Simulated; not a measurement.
Input (PBE/6-31G*):

Input:
```yaml
crystal:
  periodic: [false, false, false]
  atoms:
    - {symbol: F, position_ang: [0.49065300, 0.33242800, -1.27118100]}
    - {symbol: H, position_ang: [0.09685300, 0.12889200, -0.43710100]}
    - {symbol: O, position_ang: [-0.50155700, -0.26962000, 1.09288300]}
    - {symbol: H, position_ang: [-0.39575300, -1.19933900, 1.32351200]}
    - {symbol: H, position_ang: [-0.10452400, 0.23555300, 1.81116200]}
basis:
  gaussian:
    orbitals: 6-31G*
hamiltonian:
  xc: {name: PBE}
relax: {f_tol: 0.003, max_steps: 120}
```

Output:

```
Functional definition: PBE
integrals: 0.01 GiB planned
407 factors; their error is unknown
mean field: 0.06 GiB planned
mean field evaluation 1: about -4802.2653 eV, gradient 5.6e1 eV
mean field evaluation 2: about -4793.6477 eV, gradient 9.1e1 eV
mean field evaluation 4: about -4807.2044 eV, gradient 2.6e0 eV
mean field evaluation 8: about -4807.2138 eV, gradient 2.0e-2 eV
mean field evaluation 16: about -4807.1975 eV, gradient 6.6e-6 eV
mean field -4807.19749688 eV, -176.6612495748 hartree, gradient 6.6e-6 eV, S^2 0.000000; 0 other end points of the search recorded, 0 dependent functions left out
the calculation of the forces begins
reference -4807.19751153 eV, -176.6612501131 hartree; 10, 10 occupied and 26, 26 virtual orbitals, 407 factors
relax step   1: F+E_penalty+E_count = -4807.19749688 eV  Δ(F+E_penalty+E_count) = +0.000e0 eV  max|allowed force component| = 7.059e-1 eV/Å  Δτ_max = 0.0000 Å  (24 SCF iters, accepted)
these checks for a lower state are left out or cut short: starts, cluster_reference, orbital_swaps, neighbouring_geometries, increment
integrals: 0.01 GiB planned
407 factors; their error is unknown
mean field: 0.06 GiB planned
mean field -4807.22493665 eV, -176.6622579679 hartree, gradient 8.2e-6 eV, S^2 0.000000; 0 other end points of the search recorded, 0 dependent functions left out
the calculation of the forces begins
reference -4807.22495145 eV, -176.6622585115 hartree; 10, 10 occupied and 26, 26 virtual orbitals, 407 factors
relax step   2: F+E_penalty+E_count = -4807.22493665 eV  Δ(F+E_penalty+E_count) = -2.744e-2 eV  max|allowed force component| = 1.811e-1 eV/Å  Δτ_max = 0.0602 Å  (25 SCF iters, accepted)
these checks for a lower state are left out or cut short: starts, cluster_reference, orbital_swaps, neighbouring_geometries, increment
integrals: 0.01 GiB planned
407 factors; their error is unknown
mean field: 0.06 GiB planned
mean field evaluation 32: about -4807.2092 eV, gradient 2.4e-5 eV
mean field -4807.20924662 eV, -176.6616813698 hartree, gradient 2.4e-5 eV, S^2 0.000000; 0 other end points of the search recorded, 0 dependent functions left out
the calculation of the forces begins
reference -4807.20926103 eV, -176.6616818993 hartree; 10, 10 occupied and 26, 26 virtual orbitals, 407 factors
relax step   3: F+E_penalty+E_count = -4807.20924662 eV  Δ(F+E_penalty+E_count) = +1.569e-2 eV  max|allowed force component| = 1.094e0 eV/Å  Δτ_max = 0.0963 Å  (30 SCF iters, rejected (line search))
these checks for a lower state are left out or cut short: starts, cluster_reference, orbital_swaps, neighbouring_geometries, increment
integrals: 0.01 GiB planned
407 factors; their error is unknown
mean field: 0.06 GiB planned
mean field -4807.23256276 eV, -176.6625382222 hartree, gradient 5.4e-6 eV, S^2 0.000000; 0 other end points of the search recorded, 0 dependent functions left out
the calculation of the forces begins
reference -4807.23257750 eV, -176.6625387638 hartree; 10, 10 occupied and 26, 26 virtual orbitals, 407 factors
relax step   4: F+E_penalty+E_count = -4807.23256276 eV  Δ(F+E_penalty+E_count) = -7.626e-3 eV  max|allowed force component| = 1.166e-1 eV/Å  Δτ_max = 0.0481 Å  (24 SCF iters, accepted)
these checks for a lower state are left out or cut short: starts, cluster_reference, orbital_swaps, neighbouring_geometries, increment
integrals: 0.01 GiB planned
407 factors; their error is unknown
mean field: 0.06 GiB planned
mean field -4807.22499058 eV, -176.6622599497 hartree, gradient 1.6e-5 eV, S^2 0.000000; 0 other end points of the search recorded, 0 dependent functions left out
the calculation of the forces begins
reference -4807.22500494 eV, -176.6622604774 hartree; 10, 10 occupied and 26, 26 virtual orbitals, 407 factors
relax step   5: F+E_penalty+E_count = -4807.22499058 eV  Δ(F+E_penalty+E_count) = +7.572e-3 eV  max|allowed force component| = 8.244e-1 eV/Å  Δτ_max = 0.0966 Å  (25 SCF iters, rejected (line search))
these checks for a lower state are left out or cut short: starts, cluster_reference, orbital_swaps, neighbouring_geometries, increment
integrals: 0.01 GiB planned
407 factors; their error is unknown
mean field: 0.06 GiB planned
mean field -4807.23742181 eV, -176.6627167890 hartree, gradient 5.4e-6 eV, S^2 0.000000; 0 other end points of the search recorded, 0 dependent functions left out
the calculation of the forces begins
reference -4807.23743644 eV, -176.6627173265 hartree; 10, 10 occupied and 26, 26 virtual orbitals, 407 factors
relax step   6: F+E_penalty+E_count = -4807.23742181 eV  Δ(F+E_penalty+E_count) = -4.859e-3 eV  max|allowed force component| = 7.770e-2 eV/Å  Δτ_max = 0.0483 Å  (24 SCF iters, accepted)
these checks for a lower state are left out or cut short: starts, cluster_reference, orbital_swaps, neighbouring_geometries, increment
integrals: 0.01 GiB planned
407 factors; their error is unknown
mean field: 0.06 GiB planned
mean field -4807.24019957 eV, -176.6628188699 hartree, gradient 5.0e-6 eV, S^2 0.000000; 0 other end points of the search recorded, 0 dependent functions left out
the calculation of the forces begins
reference -4807.24021410 eV, -176.6628194038 hartree; 10, 10 occupied and 26, 26 virtual orbitals, 407 factors
relax step   7: F+E_penalty+E_count = -4807.24019957 eV  Δ(F+E_penalty+E_count) = -2.778e-3 eV  max|allowed force component| = 2.980e-2 eV/Å  Δτ_max = 0.0500 Å  (24 SCF iters, accepted)
these checks for a lower state are left out or cut short: starts, cluster_reference, orbital_swaps, neighbouring_geometries, increment
integrals: 0.01 GiB planned
407 factors; their error is unknown
mean field: 0.06 GiB planned
mean field evaluation 64: about -4807.2419 eV, gradient 2.1e0 eV
mean field -4807.24090942 eV, -176.6628449562 hartree, gradient 2.4e-5 eV, S^2 0.000000; 0 other end points of the search recorded, 0 dependent functions left out
the calculation of the forces begins
reference -4807.24092389 eV, -176.6628454879 hartree; 10, 10 occupied and 26, 26 virtual orbitals, 407 factors
relax step   8: F+E_penalty+E_count = -4807.24090942 eV  Δ(F+E_penalty+E_count) = -7.098e-4 eV  max|allowed force component| = 9.563e-3 eV/Å  Δτ_max = 0.0357 Å  (22 SCF iters, accepted)
these checks for a lower state are left out or cut short: starts, cluster_reference, orbital_swaps, neighbouring_geometries, increment
integrals: 0.01 GiB planned
407 factors; their error is unknown
mean field: 0.06 GiB planned
mean field -4807.24095971 eV, -176.6628468045 hartree, gradient 2.3e-5 eV, S^2 0.000000; 0 other end points of the search recorded, 0 dependent functions left out
the calculation of the forces begins
reference -4807.24097417 eV, -176.6628473358 hartree; 10, 10 occupied and 26, 26 virtual orbitals, 407 factors
relax step   9: F+E_penalty+E_count = -4807.24095971 eV  Δ(F+E_penalty+E_count) = -5.029e-5 eV  max|allowed force component| = 1.154e-3 eV/Å  Δτ_max = 0.0076 Å  (24 SCF iters, accepted)
these checks for a lower state are left out or cut short: starts, cluster_reference, orbital_swaps, neighbouring_geometries, increment
integrals: 0.01 GiB planned
407 factors; their error is unknown
mean field: 0.06 GiB planned
mean field -4807.24095948 eV, -176.6628467959 hartree, gradient 2.4e-5 eV, S^2 0.000000; 0 other end points of the search recorded, 0 dependent functions left out
the calculation of the forces begins
reference -4807.24097394 eV, -176.6628473272 hartree; 10, 10 occupied and 26, 26 virtual orbitals, 407 factors
relax step  10: F+E_penalty+E_count = -4807.24095948 eV  Δ(F+E_penalty+E_count) = +2.339e-7 eV  max|allowed force component| = 5.692e-3 eV/Å  Δτ_max = 0.0045 Å  (23 SCF iters, rejected (line search))
these checks for a lower state are left out or cut short: starts, cluster_reference, orbital_swaps, neighbouring_geometries, increment
integrals: 0.01 GiB planned
407 factors; their error is unknown
mean field: 0.06 GiB planned
mean field -4807.24096324 eV, -176.6628469341 hartree, gradient 1.0e-5 eV, S^2 0.000000; 0 other end points of the search recorded, 0 dependent functions left out
the calculation of the forces begins
reference -4807.24097769 eV, -176.6628474653 hartree; 10, 10 occupied and 26, 26 virtual orbitals, 407 factors
relax step  11: F+E_penalty+E_count = -4807.24096324 eV  Δ(F+E_penalty+E_count) = -3.525e-6 eV  max|allowed force component| = 8.644e-4 eV/Å  Δτ_max = 0.0023 Å  (19 SCF iters, accepted)
integrals: 0.01 GiB planned
407 factors; their error is unknown
mean field: 0.06 GiB planned
mean field evaluation 96: about -4807.2487 eV, gradient 2.6e0 eV
mean field -4807.24096324 eV, -176.6628469341 hartree, gradient 1.0e-5 eV, S^2 0.000000; 1 other end points of the search recorded, 0 dependent functions left out
the calculation of the forces begins
reference -4807.24097769 eV, -176.6628474653 hartree; 10, 10 occupied and 26, 26 virtual orbitals, 407 factors
Total energy: -4807.24097769 eV, -176.6628474653 hartree
Atom 0 at     0.587180     0.252422    -1.093444 Å, force     0.000354    -0.000224     0.000448 eV/Å
Atom 1 at    -0.067253     0.147817    -0.394764 Å, force    -0.000829     0.000286    -0.000341 eV/Å
Atom 2 at    -0.652090    -0.261501     1.158898 Å, force     0.000054     0.000213    -0.000582 eV/Å
Atom 3 at    -0.285982    -1.169348     1.181648 Å, force     0.000071    -0.000864    -0.000002 eV/Å
Atom 4 at     0.003817     0.258524     1.666936 Å, force     0.000349     0.000590     0.000478 eV/Å
Dipole moment:     0.036582    -0.227448     0.647429 e Å
```

The geometry given is a B3LYP-D3(BJ)/def2-TZVP minimum.
